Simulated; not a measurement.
A set of 12 reactions (redistribution), with CCSD(T)/CBS values in kJ/mol:

```json
{"reaction": "`[OH][Al]1[CH2][CH2]1` + `N=CC(F)([SiH3])S` → `N=[CH][Al]1[CH2][CH2]1` + `OC(F)([SiH3])S`", "ΔE": "185.7"}
{"reaction": "`C1C[SiH2]1` + `[SiH3][CH2][GaH][Cl]` → `[SiH3]C[SiH]1CC1` + `[Cl][GaH2]`", "ΔE": "7.0"}
{"reaction": "`OC[B](Cl)[GeH3]` + `CBF` → `C[B](Cl)[GeH3]` + `OCBF`", "ΔE": "1.4"}
{"reaction": "`[SiH3]S` + `C#[C][Ge]([F])([F])[F]` → `C#C[SiH2]S` + `[F][GeH]([F])[F]`", "ΔE": "-24.9"}
{"reaction": "`COB(O)Cl` + `C[O][Mo]([OH])([F])([F])([F])[Cl]` → `COB(Cl)OC` + `[OH][Mo]([OH])([F])([F])([F])[Cl]`", "ΔE": "49.4"}
{"reaction": "`F[SiH2][GaH2]` + `B[SiH2]CF` → `[BH2][GaH2]` + `FC[SiH2][SiH2]F`", "ΔE": "1.5"}
{"reaction": "`[SiH3][O][Ga]([Cl])[Cl]` + `C[SiH](O)[SiH3]` → `[SiH3][Ga]([Cl])[Cl]` + `C[SiH](O)O[SiH3]`", "ΔE": "-110.6"}
{"reaction": "`[AlH2][NH][SiH3]` + `O[B]([GeH3])CCl` → `O[B]([AlH2])CCl` + `[SiH3][NH][GeH3]`", "ΔE": "110.4"}
{"reaction": "`CB(S)CF` + `[SH][Zr]([SH])([SH])[Cl]` → `CB(Cl)CF` + `[SH][Zr]([SH])([SH])[SH]`", "ΔE": "54.8"}
{"reaction": "`[CH3][Zr]([OH])([F])[F]` + `C[O][SnH2][NH2]` → `[CH3][Zr]([NH2])([F])[F]` + `C[O][SnH2][OH]`", "ΔE": "49.0"}
{"reaction": "`[F][Ga]([F])[O][SiH3]` + `[NH2][ZnH]` → `[NH2][Ga]([F])[O][SiH3]` + `[F][ZnH]`", "ΔE": "-46.4"}
{"reaction": "`BC[NH][GeH3]` + `C[SiH2]O` → `B[SiH2]C` + `OC[NH][GeH3]`", "ΔE": "167.2"}
```

Computed with an electronic-structure code on PBE0-D4/def2-TZVP structures; ΔE is electronic, products minus reactants. CBS: MP2 limit from def2 TZ/QZ plus the TZ coupled-cluster correction, frozen cores. This one scheme is used for every species. Functionals use def2-TZVPP. B3LYP here is the variant with VWN-RPA as its local correlation; programs differ in this. Elements past krypton have def2 core potentials. For Ga, Ge, Mo, Sn, Zr outer-core shells are correlated without core-valence functions, which leaves a few kJ/mol of doubt a bond. Scalar relativity is left out up to krypton. One conformer a species, not always the lowest. Close contacts that the SMILES don't draw, and that count in the energies: Cl···Al 2.60 Å in `O[B]([AlH2])CCl`.

Problem. Give the mean, mean absolute and largest difference (level minus CCSD(T)/CBS, kJ/mol) for: r2SCAN-D4, B3LYP-D4, ωB97X-V, ωB97M-V, B2PLYP, r2SCAN, B3LYP, HF/def2-TZVPP, SCS-MP2/def2-TZVPP, HF/def2-QZVPP, MP2/def2-QZVPP, SCS-MP2/def2-QZVPP, MP2/CBS(def2), CCSD/CBS(def2). (Best estimate.)

Solution. Computed: 
```tsv
level	mean	mean absolute	largest
r2SCAN-D4	-0.8	3.3	7.7
B3LYP-D4	-1.7	3.3	-6.9
ωB97X-V	-2.0	4.6	-8.6
ωB97M-V	-1.7	4.2	-9.0
B2PLYP	0.6	2.2	9.0
r2SCAN	-0.7	3.4	8.2
B3LYP	-1.9	4.4	-12.6
HF/def2-TZVPP	-2.5	5.8	-16.1
SCS-MP2/def2-TZVPP	2.9	3.5	12.4
HF/def2-QZVPP	-2.7	5.6	-13.9
MP2/def2-QZVPP	3.9	4.6	12.9
SCS-MP2/def2-QZVPP	2.2	2.6	6.9
MP2/CBS(def2)	3.4	4.7	14.4
CCSD/CBS(def2)	-0.5	1.2	-3.4
```

The largest T1 diagnostic in the set is 0.025, for `[OH][Mo]([OH])([F])([F])([F])[Cl]` (customary mark 0.02).

CCSD(T)/CBS is a level of theory with its own doubt, and the functionals carry their triple-zeta basis error, so these figures describe this set and don't rank the functionals.

Wall times of runs on species here (3 to 15 atoms): PBE0-D4/def2-TZVPP single point (48 runs), 0.6 to 11 s each on 2 to 4 threads, plus one NVIDIA H100 GPU for 5 of the runs; B3LYP-D4/def2-TZVPP single point (48 runs), 0.8 to 15 s each on 2 to 4 threads, plus one NVIDIA H100 GPU for 5 of the runs; B97M-V/def2-TZVPP single point (35 runs), 1.6 to 23 s each on 2 to 4 threads, plus one NVIDIA H100 GPU for 2 of the runs; CCSD(T)/def2-QZVPP single point (6 runs), 6.5 to 23 s each on 2 to 4 threads, plus one NVIDIA H100 GPU for 5 of the runs; PBE0-D4/def2-TZVP relaxation (48 runs), 2.7 s to 4.3 min each on 2 to 4 threads, plus one NVIDIA H100 GPU for 10 of the runs; PBE0-D4/def2-TZVP vibrational analysis (35 runs), 6 s to 3.8 min each on 2 to 4 threads, plus one NVIDIA H100 GPU for 5 of the runs. They ran on various AMD EPYC, Arm Neoverse and Intel Xeon processors (where recorded). Some hosts and some GPUs were shared, so the times are rough. The program was a development build.
